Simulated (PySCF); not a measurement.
**A survey of 17O NMR shifts**

Calculated, not measured (PySCF 2.14.0 with density-fitted response routines): GFN2-xTB geometry, σ from GIAO-PBE0/pcSseg-1. One averaged value for each set of equivalent atoms, gas phase, one computed conformer, no relativistic terms.

Shieldings were converted by a linear fit to measured shifts: 17O: δ = 266.70 − 0.911σ (rms 10.7 ppm, 155 shifts, 12.2 ppm with the 3 outliers that the fit left out vs liquid water, solution or neat liquid). A few per cent of atoms miss by over 2 rms, more outside the fitted compound classes.

Question: Give the 17O shifts of `CO[SiH](OC)c1cccs1`, `O=C1C=C(Cl)C(=O)C1`, `C#C[Si@]1(C)C[C@@H](COC)C1`, `CCOC(=O)[SiH2]F`, `C#C[C@@H]1[C@@H](C)[C@H]1[C@H]1CO1`, `CCc1cccc(O)c1`, `C[SiH2]SC1=C(OC(C)=O)C1`, `CP1(=S)CCOCC1`.

Answer: 
```csv
compound,environment,δ (ppm)
CO[SiH](OC)c1cccs1,"oxygen bonded to C, Si (×2)",-19.2
[O:1]=[C:2]1[CH:3]=[C:4]([Cl:5])[C:6](=[O:7])[CH2:8]1,O1: ketone oxygen,586.0
[O:1]=[C:2]1[CH:3]=[C:4]([Cl:5])[C:6](=[O:7])[CH2:8]1,O7: ketone oxygen,574.2
C#C[Si@]1(C)C[C@@H](COC)C1,ether oxygen,-22.5
[CH3:1][CH2:2][O:3][C:4](=[O:5])[SiH2:6][F:7],O5: ester carbonyl oxygen,409.1
[CH3:1][CH2:2][O:3][C:4](=[O:5])[SiH2:6][F:7],O3: ester alkoxy oxygen,186.6
C#C[C@@H]1[C@@H](C)[C@H]1[C@H]1CO1,ether oxygen,-20.9
CCc1cccc(O)c1,phenol-type oxygen,75.2
[CH3:1][SiH2:2][S:3][C:4]1=[C:5]([O:6][C:7]([CH3:8])=[O:9])[CH2:10]1,O9: ester carbonyl oxygen,374.7
[CH3:1][SiH2:2][S:3][C:4]1=[C:5]([O:6][C:7]([CH3:8])=[O:9])[CH2:10]1,O6: ester alkoxy oxygen,173.7
CP1(=S)CCOCC1,ether oxygen,9.5
```

Question: Order these by 17O shift, lowest first.
A. CO[C@@H]1CCC[P@H]1=S
B. COc1cccc(C)c1
C. C=C1[SiH2]OC[Si@]1(C)Cl

Answer: C (-39.9 ppm, oxygen bonded to C, Si, in a 5-membered ring), A (7.3 ppm, ether oxygen), B (55.2 ppm, ether oxygen).

Run times: 11 timed runs behind this (PBE0/pcSseg-1 NMR shielding; inputs of 11 to 24 atoms) took 21 s to 1.8 min of wall time each (median 36 s), on one thread of various Arm Neoverse and Intel Xeon processors (where recorded). Some hosts were shared with other jobs, which can slow a run.
